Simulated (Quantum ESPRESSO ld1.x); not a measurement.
The lawrencium ion Lr+, 102 electrons, occupied as [Rn] 5f14 7s1 7p1 (not the ground configuration).

All-electron calculation, Dirac Kohn-Sham, PW91, spin-unpolarised, spherical densities, point nucleus; open shells fill j = l - 1/2 first. Program: ld1.x of Quantum ESPRESSO 7.5.

Energy parts (eV):
| part | energy |
|---|---|
| total | -1028262 |
| kinetic | 1367581 |
| electron-nucleus | -2755139 |
| Hartree | 375568 |
| exchange-correlation | -16271 |

Orbitals (lengths in bohr, moments of r in powers of bohr; r(max) is where P^2 peaks; r(90%) holds 90 % of the orbital's charge):
orbital  occ.  eigenvalue (eV)       <r^4>    r(max)  r(90%)
1s1/2       2          -153867   1.034e-07  0.006450  0.0214
2s1/2       2         -30064.1  0.00001316   0.04031  0.0750
2p1/2       2         -29066.1   7.256e-06   0.02769  0.0643
2p3/2       4         -22218.3  0.00001720   0.03820  0.0801
3s1/2       2         -7855.04   0.0004695    0.1148   0.183
3p1/2       2         -7406.69   0.0003903    0.1056   0.175
3p3/2       4         -5782.42   0.0007289    0.1261   0.204
3d3/2       4         -5115.99   0.0004475   0.09607   0.181
3d5/2       6         -4812.50   0.0005294    0.1013   0.189
4s1/2       2         -2133.17    0.009049    0.2545   0.380
4p1/2       2         -1925.75    0.008975    0.2497   0.380
4p3/2       4         -1478.96     0.01552    0.2883   0.435
4d3/2       4         -1163.48     0.01528    0.2746   0.435
4d5/2       6         -1085.89     0.01758    0.2850   0.451
4f5/2       6         -670.189     0.01575    0.2364   0.440
4f7/2       8         -648.259     0.01683    0.2409   0.447
5s1/2       2         -505.903      0.1431    0.5146   0.754
5p1/2       2         -419.219      0.1638    0.5241   0.781
5p3/2       4         -300.495      0.2881    0.5999   0.899
5d3/2       4         -176.713      0.4302    0.6308   0.996
5d5/2       6         -159.400      0.5062    0.6540    1.04
6s1/2       2         -79.8290       3.413     1.072    1.67
6p1/2       2         -53.5428       5.413     1.156    1.87
6p3/2       4         -34.9671       12.11     1.378    2.29
5f5/2       6         -22.1616       2.790    0.7560    1.54
5f7/2       8         -19.5054       3.342    0.7725    1.61
7s1/2       1         -12.2374       182.9     2.747    4.54
6d3/2       0          -9.5535       98.48     1.903    3.89
6d5/2       0          -8.6192       130.8     2.037    4.18
7p1/2       1          -7.8013       438.2     3.354    5.67
7p3/2       0          -6.1677       853.9     4.008    6.73
6f5/2       0          -1.2536       19590     7.673    14.7
6f7/2       0          -1.2497       19900     7.686    14.7

The highest occupied level is 7p1/2 at -7.801 eV. The configuration is held as typed, so some empty levels lie below it. The density falls to 0.001 e/bohr^3 at r = 4.78 bohr. Summed over all electrons, <r^2> = 75.23 bohr^2, which gives a Langevin (diamagnetic) susceptibility term of -59.6 x 10^-6 cm^3/mol.

Cost: the run behind this took 1.3 s (wall time) on one thread (processor not recorded).
